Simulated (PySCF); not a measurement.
Atoms are numbered as in `[OH:1][C@@H:2]([c:3]1[cH:4][cH:5][cH:6][cH:7][cH:8]1)[C:9]([F:10])([F:11])[F:12]` (H(Xn): hydrogen on atom n).

Computational details: coordinates at the PBE0-D3(BJ)/def2-SVP level, shieldings: GIAO PBE0/pcSseg-1, in PySCF (averaged over atoms made equivalent by symmetry, fast rotation or ring inversion, one computed conformer, gas phase, no relativistic terms).

Referencing at the same level of theory: TMS for 13C and 1H; 17O against H2O; CFCl3 for 19F.

```csv
atoms,nucleus,count,Hirshfeld charge,δ (ppm)
F10/F11/F12,19F,3,-0.09,-95.3
H(C2),1H,1,0.04,4.76
C3,13C,1,-0.02,137.9
H(C6),1H,1,0.05,7.55
H(O1),1H,1,0.16,?
O1,17O,1,-0.20,?
C6,13C,1,-0.05,135.0
H(C5)/H(C7),1H,2,0.05,?
H(C4)/H(C8),1H,2,0.05,7.77
C5/C7,13C,2,-0.05,133.6
C4/C8,13C,2,-0.05,133.6
C2,13C,1,0.02,75.2
C9,13C,1,0.25,?
```

Q: Fill in the missing shifts.

A: 
- C9: 129.8 ppm, CF3 carbon; 3 electronegative neighbours deshield it
- H(C5)/H(C7): 7.57 ppm, hydrogen on an aromatic CH; aromatic region
- H(O1): 1.50 ppm, hydrogen on an alcohol oxygen; exchangeable; this is the value without hydrogen bonding to other molecules
- O1: 30.7 ppm, alcohol oxygen

Exchangeable OH/NH protons stand at their gas-phase positions; hydrogen bonding in a real sample shifts them, mostly to higher δ. Shifts are as computed. Against solution values, carbons near 30 ppm lie about +2 ppm off and those near 130 ppm about +5 ppm. Of 1313 compounds with measured shifts, 239 miss one by over three times the rms of a fit or turn the order of signals round; such compounds aren't used in these exercises. Unscaled 19F shifts against computed CFCl3 carry errors that often reach 10 to 50 ppm. Experimental scales use liquid or dissolved standards, which lie at an offset from isolated H2O (liquid H2O: subtract about 36 ppm).

Cost: the PBE0/pcSseg-1 NMR shielding run behind this (19 atoms in its input) took 28 s on 2 threads of Intel Xeon Platinum 8375C, with a peak memory of 1.9 GiB. The host was shared with other jobs.
